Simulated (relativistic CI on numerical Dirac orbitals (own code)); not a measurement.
Method of calculation: Dirac-Coulomb-Breit CI, KLI orbitals optimised for each configuration, model QED (radiative potential, 1s self-energy scaled to tabulated hydrogen-like ionisation energies), unscaled Slater integrals (own radial code, finite nucleus).

The strongest absorption lines from the ground level of an ion, among the configurations computed and to levels below about 5080 eV (vacuum wavelength in nm, gf): 0.25547 (4.8), 0.25620 (5.5), 0.25622 (6.5), 0.25721 (1.2), 0.25735 (1.6), 0.28904 (1), 0.31689 (0.57), 1.3724 (0.69).

(1) Which ion is it?
A. Th63+
B. No77+
C. Cm69+
D. No75+

## Answers

(1) D. No75+ has 27 electrons and the ground level 3s2 3p6 3d9 2D_5/2; the strongest line goes to 3s2 3p6 3d8 4f 2D°_5/2. The pattern of lines fixes the number of electrons, and along that sequence the line energies rise steadily with the charge (about as its square where n changes within one kind of shell, about linearly where n is kept but much faster in heavy ions where fine structure, which grows about as Z⁴, sets the gap, and irregularly where shells cross), which fixes Z. Configurations outside the model, such as inner-shell arrays, can give stronger lines. At this charge energies of transitions that change n are usually good to better than 1 %, and those within a shell (Δn = 0) to a few per cent.

LS names give the leading component of a level, which can be under half, so a name can repeat, a term be missing and a line seem to break the LS rules.

Time and hardware: the run behind this took 0.8 s (wall time) on one thread (processor not recorded).
